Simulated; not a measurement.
Np XL, 54 electrons, occupied as [Kr] 4d10 4f8.

All-electron calculation, scalar-relativistic Kohn-Sham, BLYP, spin-polarised, spherical densities, finite nucleus; open shells are filled with parallel spins first (spin-orbit coupling, left out, can overturn this in heavy ions); Fermi nuclear charge, rms radius 5.7436 fm. Program: a radial shooting solver on a logarithmic mesh with Libxc functionals.

Energy parts (eV):
part                       energy
total                  -759117.18
kinetic                 899342.41
electron-nucleus      -1843682.59
Hartree                 196740.23
exchange-correlation    -11517.22

Orbitals (lengths in bohr, moments of r in powers of bohr; r(max) is where P^2 peaks):
orbital  occ.  eigenvalue (eV)       <r^4>  <1/r>      <r>    r(max)
1s up       1        -120524.4   1.850e-07  125.0  0.01344  0.007972
1s down     1        -120524.4   1.850e-07  125.0  0.01344  0.007972
2s up       1        -23831.97  0.00002518  29.48  0.05639   0.04751
2s down     1        -23831.63  0.00002517  29.48  0.05639   0.04751
2p up       3        -19994.89  0.00002312  24.50  0.05267   0.04070
2p down     3        -19994.58  0.00002312  24.50  0.05267   0.04070
3s up       1        -7122.957   0.0008758  10.89   0.1451    0.1344
3s down     1        -7114.016   0.0008730  10.90   0.1450    0.1343
3p up       3        -6057.808    0.001045  9.494   0.1494    0.1373
3p down     3        -6048.319    0.001041  9.506   0.1492    0.1372
3d up       5        -5151.117   0.0008017  8.797   0.1358    0.1122
3d down     5        -5143.761   0.0007973  8.807   0.1356    0.1121
4s up       1        -2814.957     0.01552  4.925   0.3053    0.2945
4s down     1        -2802.094     0.01560  4.915   0.3057    0.2946
4p up       3        -2450.887     0.02043  4.374   0.3251    0.3130
4p down     3        -2438.982     0.02056  4.363   0.3256    0.3132
4d up       5        -2098.847     0.02303  4.015   0.3299    0.3121
4d down     5        -2087.025     0.02323  4.003   0.3306    0.3124
4f up       7        -1747.094     0.01982  3.734   0.3111    0.2629
4f down     1        -1733.290     0.02014  3.726   0.3121    0.2635

The highest occupied level is 4f down at -1733.3 eV. Summed over all electrons, <r^2> = 3.510 bohr^2, which gives a Langevin (diamagnetic) susceptibility term of -2.78 x 10^-6 cm^3/mol. The spin density at the nucleus is -118.9 e/bohr^3 (1s 0.3, 2s -27.2, 3s -244.8, 4s 152.7). The electron density at the nucleus is 7.458e+06 e/bohr^3 (large components only). The density falls to 0.001 e/bohr^3 at r = 1.00 bohr. For comparison, the ionisation energy in NIST's Atomic Spectra Database is 1740 eV (theoretical). In exact Kohn-Sham theory the highest level is minus the ionisation energy; the functional's error, spin-orbit coupling or QED terms that a run lacks, the filling of open shells and the uncertainty of a tabulated value can all part the two. Spin moment in Bohr magnetons: 6.

The run behind this took 0.23 s (wall time) on one thread (processor not recorded).
